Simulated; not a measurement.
Ionisation ladder of selenium, from Se XXIII to Se XXXIV. Each ion is in the ground configuration listed by NIST, and IE = E(next ion) - E(this ion), with E = 0 for the bare nucleus. Calculated with a radial shooting solver on a logarithmic mesh with Libxc functionals: Dirac Kohn-Sham, BLYP, spin-unpolarised, spherical densities, finite nucleus; open shells fill j = l - 1/2 first; Fermi nuclear charge, rms radius 4.14 fm.

species	configuration	E (hartree)	IE, Delta-SCF (eV)	-e(HOMO) (eV)	HOMO	IE, NIST (eV)	kind	error (eV)
Se XXIII	[Ne] 3s2	-2131.66161	991.85	968.78	3s1/2	990	semi-emp.	+2.3
Se XXIV	[Ne] 3s1	-2095.21178	1037.6	1014.8	3s1/2	1036.4	semi-emp.	+1.3
Se XXV	[Ne]	-2057.07902	2542.7	2474.8	2p3/2	2541	semi-emp.	+2.0
Se XXVI	[He] 2s2 2p5	-1963.63664	2680.1	2611.0	2p3/2	2674	semi-emp.	+6.1
Se XXVII	[He] 2s2 2p4	-1865.14540	2819.8	2749.6	2p3/2	2820	semi-emp.	-0.2
Se XXVIII	[He] 2s2 2p3	-1761.52101	2961.5	2890.3	2p3/2	2964	semi-emp.	-2.5
Se XXIX	[He] 2s2 2p2	-1652.68755	3155.7	3082.2	2p1/2	3146	semi-emp.	+9.7
Se XXX	[He] 2s2 2p1	-1536.71768	3303.3	3229.4	2p1/2	3302	semi-emp.	+1.5
Se XXXI	[He] 2s2	-1415.32293	3515.6	3454.5	2s1/2	3507	semi-emp.	+8.6
Se XXXII	[He] 2s1	-1286.12804	3632.8	3575.9	2s1/2	3636.5	theory	-3.7
Se XXXIII	[He]	-1152.62554	15436.8	15175.4	1s1/2	15367.5	theory	+69.4
Se XXXIV	1s1	-585.33189	15927.7	15694.8	1s1/2	15968.1	theory	-40.4

Reference values: NIST Atomic Spectra Database (exp. = measured, semi-emp. = semi-empirical, theory = theoretical value adopted there). Errors are taken from the NIST values before rounding. The ionisation energy per charge of the ion left behind rises most, in proportion, at Se XXXIII ([He]), from 113.52 to 467.78 eV. Against the entries that are not theoretical the mean signed error is +0.1 % and the largest +0.3 %. Spin polarisation and multiplet splitting are left out, so open shells lie too high by an amount that depends on their filling.

Beside tabulated values, note that spin-unpolarised runs miss the spin-polarisation part of the exchange energy of open shells.

Run times: 12 timed runs behind this took 0.04 to 0.08 s of wall time each (median 0.05 s), on one thread (processor not recorded).
